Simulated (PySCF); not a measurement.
H2Al2F4, singlet, geometry from GFN2-xTB (such geometries of metal compounds can be far from the true shape). Base run: DF-B3LYP/3-21G (PySCF).

PySCF was given this input:
```python
from pyscf import gto, scf, dft

mol = gto.M(
    atom='''
Al    1.268999    0.003900    0.002158
Al   -1.268999   -0.003900   -0.002158
H    -0.003736    1.213257    0.004114
F     2.027905    0.001340    1.446256
F     2.032782    0.011141   -1.439350
H     0.003736   -1.213257   -0.004114
F    -2.032782   -0.011141    1.439350
F    -2.027905   -0.001340   -1.446256
''',
    basis='3-21g',
    charge=0,
    spin=0,
    verbose=4,
)

mf = dft.RKS(mol)
mf.xc = 'b3lyp'
mf = mf.density_fit(auxbasis='def2-universal-jkfit')
mf.kernel()
```

The base run was repeated with changes; each row names its change, and settings that it needs were set with it.

| change | basis functions | E (Eh) | HOMO (eV) | HOMO-LUMO gap (eV) | core-seconds (rough) |
|---|---|---|---|---|---|
| base | 66 | -880.89135 | -10.04 | 8.31 | 6 |
| basis = STO-3G | 40 | -873.91325 | -4.40 | 8.54 | 4 |
| basis = pcseg-0 | 66 | -884.03449 | -10.51 | 8.33 | 7 |
| basis = 6-31G | 66 | -885.57468 | -10.55 | 8.14 | 6 |
| basis = 6-31G* | 96 | -885.73186 | -10.11 | 8.37 | 9 |
| basis = pc-1 | 102 | -885.71565 | -10.41 | 8.50 | 10 |
| basis = 6-31+G* | 120 | -885.77382 | -10.45 | 8.28 | 10 |
| basis = 6-311G** | 136 | -885.90656 | -10.30 | 8.32 | 10 |
| basis = aug-pcseg-1 | 164 | -885.71955 | -10.44 | 8.30 | 20 |
| basis = pcseg-2 | 216 | -886.01572 | -10.41 | 8.38 | 20 |
| basis = pc-2 | 216 | -886.02592 | -10.41 | 8.40 | 20 |
| basis = cc-pVTZ | 216 | -885.97100 | -10.31 | 8.32 | 20 |
| basis = cc-pV(T+d)Z | 226 | -885.98518 | -10.32 | 8.31 | 20 |

Totals compare only among sets that treat the same electrons; sets with core potentials leave the core out.
